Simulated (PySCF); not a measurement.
How methods differ on the ionisation energy of Np⁶⁸⁺

Np⁶⁸⁺ [Ar] 3d7 [3d3/2^4 3d5/2^3, M_J = 9/2] → Np⁶⁹⁺ [Ar] 3d6 [3d3/2^4 3d5/2^2, M_J = 4], as a difference of total energies. Calculation: PySCF 2.14, in an even-tempered Gaussian basis (15 s from 24 bohr⁻², ratio 2.8; 13 p from 31 bohr⁻², ratio 2.8; 8 d from 31 bohr⁻², ratio 2.8; 3 f from 110 bohr⁻², ratio 3); the two-component X2C-1e Hamiltonian. Correlated levels: [Ne] frozen; the 72 highest virtual spinors dropped. "Screened" scales the spin-orbit matrix elements by Boettger's factors to mimic the two-electron term; Breit and QED terms are absent.

| method | ionisation energy (eV) |
| --- | --- |
| GHF (spin-free) | 8208.5 |
| GMP2 (spin-free) | 8209.4 |
| GHF (screened spin-orbit) | 8137.7 |
| GMP2 (screened spin-orbit) | 8137.9 |

Breit and QED terms and the two-electron picture change are absent.

The spin-free rows relax to the high-spin LS determinant and lack the spin-orbit shift.

The labels give the starting determinants; with spin-orbit coupling the two ends relaxed to ⟨J²⟩ = 24.75, ⟨L²⟩ = 16.68, ⟨S²⟩ = 2.50 and ⟨J²⟩ = 20.00, ⟨L²⟩ = 13.91, ⟨S²⟩ = 2.74.

For comparison: 8130 ± 50 eV (theoretical estimate listed by NIST; NIST Atomic Spectra Database, ionization energies).
